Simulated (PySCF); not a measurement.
disodium (Na2), singlet, at a GFN2-xTB geometry (such geometries of metal compounds can be far from the true shape); PBE0/def2-SVP, IEF-PCM(n-hexane) (PySCF).

Here is a job for PySCF.
```python
from pyscf import gto, scf, dft, solvent

mol = gto.M(
    atom='''
Na   -0.00000000   -0.00000000   -1.36634921
Na    0.00000000    0.00000000    1.36634921
''',
    basis='def2-svp',
    verbose=4,
)

mf = dft.RKS(mol)
mf.xc = 'pbe0'
mf = mf.PCM()
mf.with_solvent.method = 'IEF-PCM'
mf.with_solvent.eps = 1.8819
mf.kernel()
mf.analyze()
```

Output, abridged:

```
PySCF version 2.14.0

[INPUT] verbose = 4
[INPUT] num. atoms = 2
[INPUT] num. electrons = 22
[INPUT] charge = 0
[INPUT] spin (= nelec alpha-beta = 2S) = 0
[INPUT] symmetry False subgroup None
[INPUT] Mole.unit = angstrom
[INPUT] Symbol           X                Y                Z      unit          X                Y                Z       unit  Magmom
[INPUT]  1 Na     0.000000000000   0.000000000000  -1.366349210000 AA    0.000000000000   0.000000000000  -2.582025797416 Bohr   0.0
[INPUT]  2 Na     0.000000000000   0.000000000000   1.366349210000 AA    0.000000000000   0.000000000000   2.582025797416 Bohr   0.0

nuclear repulsion = 23.4312143823467
number of shells = 14
number of NR pGTOs = 66
number of NR cGTOs = 30
basis = def2-svp
ecp = {}

******** <class 'pyscf.solvent._attach_solvent.PCMRKS'> ********
method = PCMRKS
initial guess = minao
damping factor = 0
level_shift factor = 0
DIIS = <class 'pyscf.scf.diis.CDIIS'>
diis_start_cycle = 1
diis_space = 8
diis_damp = 0
SCF conv_tol = 1e-09
SCF conv_tol_grad = None
SCF max_cycles = 50
direct_scf = True
direct_scf_tol = 1e-13
XC library pyscf.dft.libxc version 7.1.2
    S. Lehtola, C. Steigemann, M. J. T. Oliveira, and M. A. L. Marques,  SoftwareX 7, 1–5 (2018)
XC functionals = pbe0
    C. Adamo and V. Barone,  J. Chem. Phys. 110, 6158 (1999)
    M. Ernzerhof and G. E. Scuseria,  J. Chem. Phys. 110, 5029 (1999)
radial grids:
    Treutler-Ahlrichs [JCP 102, 346 (1995); DOI:10.1063/1.469408] (M4) radial grids

becke partition: Becke, JCP 88, 2547 (1988); DOI:10.1063/1.454033
pruning grids: <function nwchem_prune>
grids dens level: 3
symmetrized grids: False
atomic radii adjust function: <function treutler_atomic_radii_adjust>
small_rho_cutoff = 0
******** <class 'pyscf.solvent.pcm.PCM'> (In testing) ********

WARN: PCM is an experimental feature. It is still in testing.
Features and APIs may be changed in the future.

lebedev_order = 29 (302 grids per sphere)
eps = 1.8819
frozen = False
Set gradient conv threshold to 3.16228e-05
Initial guess from minao.
tot grids = 36200
PCM E_diel = -0.000206087771679235
Solvent Energy = -0.000206087771679235
init E= -324.242176262848
  HOMO = -0.141406905275385  LUMO = -0.0564560156953123  gap/eV = 2.31163
PCM E_diel = -0.000974338564846575
Solvent Energy = -0.000974338564846575
cycle= 1 E= -324.25358051838  delta_E= -0.0114  |g|= 0.0167  |ddm|= 0.764
  HOMO = -0.132186299584205  LUMO = -0.0373086065589848  gap/eV = 2.58175
PCM E_diel = -0.00100171536693832
Solvent Energy = -0.00100171536693832
cycle= 2 E= -324.253770462818  delta_E= -0.00019  |g|= 0.00167  |ddm|= 0.103
  HOMO = -0.133864615912902  LUMO = -0.038098707275173  gap/eV = 2.60592
PCM E_diel = -0.0010408309966754
Solvent Energy = -0.0010408309966754
cycle= 3 E= -324.253777183502  delta_E= -6.72e-06  |g|= 0.00046  |ddm|= 0.0091
  HOMO = -0.133585731546933  LUMO = -0.0378020612711286  gap/eV = 2.60641
PCM E_diel = -0.0010489407412692
Solvent Energy = -0.0010489407412692
cycle= 4 E= -324.253777585354  delta_E= -4.02e-07  |g|= 5.09e-05  |ddm|= 0.00446
  HOMO = -0.133577426712004  LUMO = -0.0377814910046751  gap/eV = 2.60674
PCM E_diel = -0.00105036645788635
Solvent Energy = -0.00105036645788635
cycle= 5 E= -324.253777592294  delta_E= -6.94e-09  |g|= 2.27e-06  |ddm|= 0.000561
  HOMO = -0.133579996739577  LUMO = -0.0377833853986692  gap/eV = 2.60676
PCM E_diel = -0.00105037461058065
Solvent Energy = -0.00105037461058065
cycle= 6 E= -324.253777592296  delta_E= -2.39e-12  |g|= 4.38e-08  |ddm|= 1.06e-05
  HOMO = -0.133579981557213  LUMO = -0.0377833721979248  gap/eV = 2.60676
PCM E_diel = -0.00105037428061238
Solvent Energy = -0.00105037428061238
Extra cycle  E= -324.253777592296  delta_E= -2.27e-13  |g|= 6.76e-09  |ddm|= 3.76e-07
converged SCF energy = -324.253777592296
**** SCF Summaries ****
Total Energy =                        -324.253777592296274
Nuclear Repulsion Energy =              23.431214382346663
One-electron Energy =                 -502.639623051193269
Two-electron Energy =                  154.955681450830980
Two-electron Coulomb Energy =          183.619412657616579
DFT Exchange-Correlation Energy =      -28.663731206785613
HOMO-LUMO gap [eV] =                     2.606758516682748
**** MO energy ****
MO #1   energy= -38.5445713132323  occ= 2
MO #2   energy= -38.5445341811848  occ= 2
MO #3   energy= -2.24434696305847  occ= 2
MO #4   energy= -2.24379657079435  occ= 2
MO #5   energy= -1.1599837564121   occ= 2
MO #6   energy= -1.15644519647239  occ= 2
MO #7   energy= -1.15644519647238  occ= 2
MO #8   energy= -1.15579885519081  occ= 2
MO #9   energy= -1.1557988551908   occ= 2
MO #10  energy= -1.15477997621724  occ= 2
MO #11  energy= -0.133579981557213 occ= 2
MO #12  energy= -0.0377833721979248 occ= 0
MO #13  energy= -0.0113600486571731 occ= 0
MO #14  energy= -0.0113600486571717 occ= 0
MO #15  energy= 0.0225221052932701 occ= 0
MO #16  energy= 0.0528259609942988 occ= 0
MO #17  energy= 0.0528259609942989 occ= 0
MO #18  energy= 0.0649680895768381 occ= 0
MO #19  energy= 0.0873242435377781 occ= 0
 ** Mulliken pop on meta-lowdin orthogonal AOs  **
 ** Mulliken pop  **
pop of  0 Na 1s           2.00000
pop of  0 Na 2s           1.99981
pop of  0 Na 3s           0.98514
pop of  0 Na 4s           0.00144
pop of  0 Na 2px          1.99981
pop of  0 Na 2py          1.99981
pop of  0 Na 2pz          1.99955
pop of  0 Na 3px          0.00015
pop of  0 Na 3py          0.00015
pop of  0 Na 3pz          0.01363
pop of  0 Na 3dxy         0.00000
pop of  0 Na 3dyz         0.00003
pop of  0 Na 3dz^2        0.00042
pop of  0 Na 3dxz         0.00003
pop of  0 Na 3dx2-y2      0.00000
pop of  1 Na 1s           2.00000
pop of  1 Na 2s           1.99981
pop of  1 Na 3s           0.98514
pop of  1 Na 4s           0.00144
pop of  1 Na 2px          1.99981
pop of  1 Na 2py          1.99981
pop of  1 Na 2pz          1.99955
pop of  1 Na 3px          0.00015
pop of  1 Na 3py          0.00015
pop of  1 Na 3pz          0.01363
pop of  1 Na 3dxy         0.00000
pop of  1 Na 3dyz         0.00003
pop of  1 Na 3dz^2        0.00042
pop of  1 Na 3dxz         0.00003
pop of  1 Na 3dx2-y2      0.00000
 ** Mulliken atomic charges  **
charge of    0Na =      0.00000
charge of    1Na =     -0.00000
Dipole moment(X, Y, Z, Debye):  0.00000, -0.00000, -0.00000
```
